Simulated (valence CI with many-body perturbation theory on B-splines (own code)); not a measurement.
## Level structure of Pa LXXXVI

Calculated by configuration interaction combined with many-body perturbation theory (CI+MBPT): four valence electrons over a frozen Dirac-Fock core [He], a basis of 9 s, 9 p, 8 d, 6 f, 3 g, 1 h functions for each j, with the one-electron correlation potential Σ1 (screened to all orders), the two-electron term Σ2, the three-electron term Σ3, Breit, model QED; selected single and double excitations, second order for the rest, scaled by the run's own slope (own B-spline code, finite nucleus).

The last digits are not significant, and no measured levels were compared; by estimate large intervals hold to a few tenths of a per cent, small ones and those within an open d or f shell to about a per cent.

Levels 1 to 40 of 40, with energies above the lowest level, (2s^2 2p1/2^2) J=0. "Leading %" is the weight of the configuration and term that name the level; weights of strongly mixed levels are sums over their largest components and can fall short, so below about 35 % the name and the second component can differ from the true leading terms, or belong to a minority configuration. In the jj column 3d3/2^4 stands for four electrons in 3d with j = 3/2. Lifetimes count E1, E2, E3, M1 and M2 decay at the calculated energies, and are blank where another channel may lead or the interval is too uncertain; long ones can be off by a factor of two.

```csv
No.,Configuration,Term,J,E (eV),Leading %,Leading jj,Lifetime
1,2s2 2p2,3P,0,0,67,2s^2 2p1/2^2 (100 %),
2,2s2 2p2,3P,1,3779,100,2s^2 2p1/2 2p3/2 (100 %),3.21 ps
3,2s2 2p2,1D,2,3796,66,2s^2 2p1/2 2p3/2 (100 %),241 ps
4,2s 2p3,3P°,2,4213,49,2s 2p1/2^2 2p3/2 (100 %),17.0 ps
5,2s 2p3,1P°,1,4330,32,2s 2p1/2^2 2p3/2 (100 %),9.33 fs
6,2s2 2p2,3P,2,7623,66,2s^2 2p3/2^2 (99 %),910 fs
7,2s2 2p2,1S,0,7709,67,2s^2 2p3/2^2 (99 %),861 fs
8,2s 2p3,5S°,2,7958,51,2s 2p1/2 2p3/2^2 (100 %),38.1 fs
9,2s 2p3,3D°,3,8005,100,2s 2p1/2 2p3/2^2 (100 %),40.3 fs
10,2s 2p3,3P°,0,8101,100,2s 2p1/2 2p3/2^2 (100 %),12.1 fs
11,2s 2p3,3S°,1,8130,54,2s 2p1/2 2p3/2^2 (100 %),6.10 fs
12,2s 2p3,1D°,2,8135,74,2s 2p1/2 2p3/2^2 (100 %),6.21 fs
13,2s 2p3,3P°,1,8142,65,2s 2p1/2 2p3/2^2 (100 %),11.4 fs
14,2p4,3P,2,8593,67,2p1/2^2 2p3/2^2 (99 %),6.38 fs
15,2p4,1S,0,8681,65,2p1/2^2 2p3/2^2 (99 %),6.02 fs
16,2s 2p3,3P°,2,11882,50,2s 2p3/2^3 (100 %),12.5 fs
17,2s 2p3,1P°,1,11999,35,2s 2p3/2^3 (100 %),5.14 fs
18,2p4,3P,1,12403,100,2p1/2 2p3/2^3 (100 %),4.13 fs
19,2p4,1D,2,12420,67,2p1/2 2p3/2^3 (100 %),4.20 fs
20,2p4,3P,0,16291,66,2p3/2^4 (100 %),3.11 fs
21,2s2 2p 3s,3P°,0,17236,100,2s^2 2p1/2 3s (100 %),1.44 fs
22,2s2 2p 3s,3P°,1,17239,67,2s^2 2p1/2 3s (100 %),1.23 fs
23,2s2 2p 3p,3D,1,17359,74,2s^2 2p1/2 3p1/2 (100 %),87.2 fs
24,2s2 2p 3p,3P,0,17431,67,2s^2 2p1/2 3p1/2 (99 %),51.5 fs
25,2s 2p2 3s,5P,1,17640,39,2s 2p1/2^2 3s (100 %),1.44 fs
26,2s 2p2 3s,3P,0,17694,67,2s 2p1/2^2 3s (99 %),1.52 fs
27,2s 2p2 3p,3P°,1,17776,33,2s 2p1/2^2 3p1/2 (100 %),748 as
28,2s 2p2 3p,3P°,0,17778,54,2s 2p1/2^2 3p1/2 (100 %),67.7 fs
29,2s2 2p 3p,3D,2,18507,51,2s^2 2p1/2 3p3/2 (100 %),40.7 fs
30,2s2 2p 3p,3P,1,18508,49,2s^2 2p1/2 3p3/2 (100 %),51.0 fs
31,2s2 2p 3d,3F°,2,18591,75,2s^2 2p1/2 3d3/2 (100 %),1.59 fs
32,2s2 2p 3d,3D°,1,18619,50,2s^2 2p1/2 3d3/2 (100 %),179 as
33,2s2 2p 3d,3P°,2,18873,42,2s^2 2p1/2 3d5/2 (88 %),310 as
34,2s2 2p 3d,3F°,3,18881,45,2s^2 2p1/2 3d5/2 (100 %),277 as
35,2s 2p2 3p,3P°,2,18918,34,2s 2p1/2^2 3p3/2 (88 %),2.11 fs
36,2s 2p2 3p,3D°,1,18922,29,2s 2p1/2^2 3p3/2 (100 %),935 as
37,2s 2p2 3d,3D,1,18998,48,2s 2p1/2^2 3d3/2 (100 %),1.69 fs
38,2s 2p2 3d,3D,2,19003,30,2s 2p1/2^2 3d3/2 (100 %),1.48 fs
39,2s 2p2 3d,3D,3,19277,40,2s 2p1/2^2 3d5/2 (100 %),278 as
40,2s 2p2 3d,3D,2,19298,26,2s 2p1/2^2 3d5/2 (100 %),279 as
```

The ionisation energy to 2s2 2p 2P°_1/2 of the next ion comes out as 30231 eV (NIST: 30230 ± 220 eV (theoretical)). All 40 levels together are meant to be complete up to 19334 eV.

Timing: the calculation behind this took 29 s on one thread of Arm Neoverse N1. The host was shared with other jobs, which can slow a run.
